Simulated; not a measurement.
Species: Ts I. Configuration: [Rn] 5f14 6d10 7s2 7p5 (a chosen configuration; the ground configuration is not known). Method: scalar-relativistic Kohn-Sham, PBE, spin-polarised, spherical densities, finite nucleus; open shells are filled with parallel spins first (spin-orbit coupling, left out, can overturn this in heavy ions); Fermi nuclear charge, rms radius 6.13 fm (estimated from 0.836 A^(1/3) + 0.57 fm); computed with a radial shooting solver on a logarithmic mesh with Libxc functionals.

Local quantities along the radius. ELF = 1/(1 + alpha^2) is the electron localisation function; alpha = (tau - tau_W)/tau_unif compares the Pauli kinetic energy density with that of the uniform gas (summed over spins). tau is taken from the large components.

```
   r/bohr * ELF (the largest magnitude, 0.999, reaches the edge; | marks zero)
 0.001307 |                                                      *
 0.001533 |                                                      *
   0.0018 |                                                      *
 0.002095 |                                                      *
 0.002458 |                                                      *
 0.002885 |                                                      *
 0.003386 |                                                      *
 0.003973 |                                                     *
 0.004662 |                                                    *
 0.005428 |                                                  *
  0.00637 |                                              *
 0.007475 |                                      *
 0.008772 |                            *
  0.01029 |                     *
  0.01208 |                 *
  0.01418 |                   *
   0.0165 |                        *
  0.01937 |                                *
  0.02273 |                                      *
  0.02667 |                                         *
   0.0313 |                                       *
  0.03673 |                                 *
  0.04276 |                        *
  0.05018 |                  *
  0.05888 |                     *
   0.0691 |                             *
  0.08109 |                                    *
  0.09516 |                                    *
   0.1108 |                             *
     0.13 |                   *
   0.1526 |                    *
    0.179 |                              *
   0.2101 |                                     *
   0.2465 |                                   *
    0.287 |                        *
   0.3368 |               *
   0.3953 |                       *
   0.4638 |                                  *
   0.5443 |                                  *
   0.6388 |                            *
   0.7496 |                       *
   0.8727 |                         *
    1.024 |                             *
    1.202 |                              *
     1.41 |                           *
    1.655 |                        *
    1.942 |                        *
    2.261 |                          *
    2.653 |                              *
    3.114 |                               *
    3.654 |                             *
    4.288 |                       *
    5.032 |             *
    5.858 |     *
    6.874 |*
    8.067 *
    9.467 *
```

On this mesh the ELF has minima near r = 0.012, 0.050, 0.13, 0.34, 0.75, 1.9 bohr, which separate the shells, and maxima near 0.027 (0.76), 0.095 (0.68), 0.21 (0.69), 0.46 (0.63), 1.2 (0.56), 3.1 (0.59).

The calculation behind this took 0.41 s of wall time on one thread of Intel Xeon Platinum 8488C. The host was shared with other jobs.
